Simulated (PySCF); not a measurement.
**Spinor energies of Db (dubnium, neutral)**

Start: [Rn] 5f14 6d3 7s2; 6d3/2 filled at m_j = -1/2, +1/2, +3/2. Calculated with PySCF 2.14 in dyall-v2z: generalised Hartree-Fock with the X2C-1e Hamiltonian and a Gaussian nucleus; one run each with spin-orbit coupling (SO) switched off, then screened by Boettger's factors.

```tsv
spinor shell	electrons	ε, spin-free (eV)	ε, screened SO (eV)	weight of nominal j (screened SO)	rms radius, screened SO (bohr)
1s1/2	2	-161916.9	-161721.4	1.000	0.0123
2s1/2	2	-32148.6	-32085.2	1.000	0.0500
2p1/2	2	-25326.9	-31076.1	1.000	0.0412
2p3/2	4	-25326.9	-23522.3	1.000	0.0527
3s1/2	2	-8553.0	-8531.9	1.000	0.128
3p1/2	2	-6697.9	-8066.3	1.000	0.121
3p3/2	4	-6697.9	-6250.5	1.000	0.143
3d3/2	4	-5350.9	-5546.3	1.000	0.124
3d5/2	6	-5350.9	-5208.9	1.000	0.129
4s1/2	2	-2398.7	-2391.4	1.000	0.273
4p1/2	2	-1789.1	-2170.9	1.000	0.271
4d3/2	4	-1269.2	-1320.3	1.000	0.306
4d5/2	6	-1269.2	-1230.4	1.000	0.318
4f5/2	6	-768.05	-778.94	1.000	0.299
4f7/2	8	-768.05	-753.68	1.000	0.304
5s1/2	2	-594.43	-592.07	1.000	0.550
5p1/2	2	-394.53	-496.39	1.000	0.566
5p3/2	4	-394.53	-359.98	1.000	0.650
5d3/2	4	-207.74	-219.30	1.000	0.707
5d5/2	6	-207.74	-198.19	1.000	0.736
6s1/2	2	-97.718	-97.164	1.000	1.19
6p1/2	2	-45.445	-64.885	0.996	1.32
6p3/2	4	-45.445	-38.904	0.997	1.59
5f5/2	6	-34.171	-35.482	0.998	0.964
5f7/2	8	-34.171	-31.579	0.999	0.985
7s1/2	2	-7.867	-7.802	0.992	3.56
6d3/2	3	-7.391	-7.465	0.767	2.60
```

Problem. Where does 4p3/2 lie, and what is the 4p spin-orbit splitting (screened SO)?

Solution. At -1661.4 eV, 509.45 eV above 4p1/2.

| quantity | spin-free | screened SO |
| --- | --- | --- |
| E (hartree) | -39444.74777 | -39668.60689 |
| M_J | 3/2 | 3/2 |
| ⟨J²⟩ | 6.801 | 5.591 |
| ⟨L²⟩ | 12.028 | 12.376 |
| ⟨S²⟩ | 3.773 | 4.337 |

The determinant has a definite M_J but mixes levels of different J.

Each row is a mean over spinors that exchange with the open shell spreads, by up to 2.150 eV (7s1/2).

Rows whose weight is well below 1 are mixtures of j = l ± 1/2: exchange outweighs spin-orbit coupling there, and the label is only the starting occupation.

Breit and QED terms are absent; they matter most for the inner s and p1/2 levels.

Densities and radii are taken from the X2C orbitals without a picture-change correction, which distorts them close to the nucleus.

Without spin-orbit coupling the j labels of p, d and f shells carry no meaning; the spin-free column gives the mean over the occupied spinors of each nl shell, and its ⟨J²⟩ belongs to a mixture of degenerate components.

Of two timed runs behind this, the shorter needed 31 s of wall time and the longer 2.7 min, on 8 threads of Intel Xeon 6975P-C. The hosts were shared with other jobs. Work shared with other runs, such as the integrals, isn't counted.
